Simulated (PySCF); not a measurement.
**Core-level binding energies of `C=C(C=O)[SiH2]S`**

Compound: C3H6OSSi.
SMILES with atom numbers: `[CH2:1]=[C:2]([CH:3]=[O:4])[SiH2:5][SH:6]`

Theory: delta-SCF UKS SCAN, pcX-2 on the ionised atom, pcseg-1 elsewhere, spin-free X2C in PySCF 2.14.0. These are vertical core ionisation energies against the vacuum level, from separate self-consistent calculations with and without the core hole.

List the computed XPS lines with their assignment.

| atom(s) | environment | level | binding energy (eV) | 2p1/2 (eV) | above the level's lowest (eV) | count |
| --- | --- | --- | --- | --- | --- | --- |
| Si5 | SiH2 silicon | Si 2p3/2 | 107.15 | 107.78 | 0.00 | 1 |
| C2 | fully substituted alkene carbon | C 1s | 290.85 | – | 0.00 | 1 |
| C1 | terminal =CH2 carbon | C 1s | 291.22 | – | +0.37 | 1 |
| O4 | aldehyde oxygen | O 1s | 537.88 | – | 0.00 | 1 |
| Si5 | SiH2 silicon | Si 1s | 1846.96 | – | 0.00 | 1 |
| S6 | sulfur bonded to Si and H | S 1s | 2476.96 | – | 0.00 | 1 |

The listed C 1s values span 0.37 eV, from C2 (bonded to C (double bond), C and Si) to C1 (bonded to C (double bond) and 2 H). Summing the Pauling electronegativity differences to the bonded atoms, each weighted by its formal bond order, gives -0.65 for the lowest site and -0.70 for the highest; the largest sum, -0.65, belongs to C2, 0.37 eV below the top. The smallest sum, -0.70, belongs to C1, 0.37 eV above the lowest.

Which photon energy gives electrons from C 1s of C1 a kinetic energy of 50 eV, and what is their de Broglie wavelength?

hν = 291.22 + 50 = 341.22 eV, recoil neglected; λ = 12.264 Å/√(E/eV) = 1.73 Å.

The list is incomplete; no value stands for C 1s of C3 (hole states with ⟨S²⟩ of 1 or more are left out). 2p3/2 and 2p1/2 are the ΔSCF energy of one spin-free 2p hole plus the eigenvalues of a spin–orbit and ligand-field matrix of the shell. 2p1/2 minus 2p3/2 (ligand field included): Si 0.62 eV. One conformer (not necessarily the lowest) at the GFN2-xTB geometry, without solvent, vibrations or thermal averaging.

Conformer computed: `[CH2:1]=[C:2]([CH:3]=[O:4])[SiH2:5][SH:6]`: C1–C2–C3–O4 180°, C1–C2–Si5–S6 0°, H–S6–Si5–C2 180°.

Timing: the PySCF run behind this (12 atoms in its input) took 97 s of wall time on one thread of Intel Xeon Platinum 8488C, with a peak memory of 0.69 GiB. The host was shared with other jobs.
